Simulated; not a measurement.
Input (RI-MP2/def2-TZVPPD): A basis named .json is the Basis Set Exchange file of that set.

Input:
```yaml
crystal:
  periodic: [false, false, false]
  atoms:
    - {symbol: Al, position_ang: [-0.00000000, -0.00000000, -1.32719352]}
    - {symbol: Cl, position_ang: [0.00000000, 0.00000000, 1.01491269]}
basis:
  gaussian:
    orbitals: def2-TZVPPD.json
    fitting: {mean_field: def2-universal-jkfit, correlation: def2-TZVPPD-RIFIT.json}
total_charge: -1
magnetization: {spin_polarized: true, initial_magnetization: 1}
correlation: {method: mp2, electrons: outside_noble_gas}
```

Output:

```
WARN dft: RAYON_NUM_THREADS=1 ignored (pool sized by the plan → 1); use --threads N
Functional definition: HF
integrals: 0.02 GiB planned
256 factors; integrals over basis functions are off by at most 1.4e0 eV
278 factors; integrals over basis functions are off by at most 7.9e-1 eV
mean field: 0.16 GiB planned
mean field evaluation 1: about -19087.3576 eV, gradient 1.1e1 eV
mean field evaluation 2: about -19088.2009 eV, gradient 5.6e0 eV
mean field evaluation 4: about -19088.4409 eV, gradient 7.4e-1 eV
mean field evaluation 8: about -19087.3540 eV, gradient 5.0e0 eV
mean field evaluation 16: about -19088.4527 eV, gradient 8.3e-1 eV
mean field evaluation 32: about -19087.6751 eV, gradient 6.0e0 eV
mean field -19088.47006980 eV, -701.4883364353 hartree, gradient 3.4e-6 eV, S^2 0.782718; 5 other end points of the search recorded, 0 dependent functions left out
10 core orbitals not correlated
reference -19088.47006980 eV, -701.4883364353 hartree; 6, 5 occupied and 83, 84 virtual orbitals, 278 factors
second order -6.80720635 eV of doubles, -0.00000000 eV of singles
Total energy: -19095.27727614 eV, -701.7384966545 hartree
```
